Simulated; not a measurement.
Reaction (formal hydrolysis of the Si–C bond): `CC[Si](N)(N)Cl` + H₂O → `N[Si](N)(O)Cl` + ethane

Gas-phase electronic energies from the program, PBE0-D4/def2-TZVP geometries. CCSD(T)/CBS adds triple-zeta CCSD(T) − MP2 to the extrapolated MP2 energy (def2 sets, frozen cores). This one scheme is used for every species. Functionals use def2-TZVPP. B3LYP here is the variant with VWN-RPA as its local correlation; programs differ in this. Each species was taken in one conformer, which may not be the lowest.

Q: Is it downhill or uphill in electronic energy at CCSD(T)/CBS, and by how much? (An estimate is asked.)

A: The calculation gave: Downhill: ΔE = -1.18 eV.

Q: What do these levels give: PBE0-D4, B3LYP-D4, B2PLYP, PBE, PBE0, B3LYP, HF/def2-TZVPP, CCSD/def2-TZVPP, HF/def2-QZVPP, MP2/def2-QZVPP, MP2/CBS(def2), CCSD/CBS(def2)? (Estimate.)

A: the program gave: PBE0-D4 -1.16, B3LYP-D4 -1.23, B2PLYP -1.30, PBE -1.19, PBE0 -1.22, B3LYP -1.34, HF/def2-TZVPP -1.48, CCSD/def2-TZVPP -1.24, HF/def2-QZVPP -1.48, MP2/def2-QZVPP -1.18, MP2/CBS(def2) -1.17, CCSD/CBS(def2) -1.21 eV.

Largest T1 diagnostic among the species: 0.010.

The D4 term adds +0.11 eV with B3LYP and +0.07 eV with PBE0; it sums over pairs of atoms, weighted by their polarisabilities, and B3LYP, whose exchange is more repulsive, gets the larger term. In def2-TZVPP, CCSD(T) changes the Hartree–Fock value by +0.27 eV (the triples alone add +0.04 eV) and MP2 changes it by +0.28 eV.

Wall times of runs on species here (3 to 15 atoms): PBE0-D4/def2-TZVPP single point (4 runs), 0.2 to 4.3 s each on 2 to 4 threads, plus one NVIDIA H100 GPU for one of the runs; CCSD(T)/def2-QZVPP single point (2 runs), 1.4 s to 4.8 min each on 2 threads. They ran on AMD EPYC 7R13 or AMD EPYC 9R45 (where recorded). Some hosts and some GPUs were shared, so the times are rough. The program was a development build.
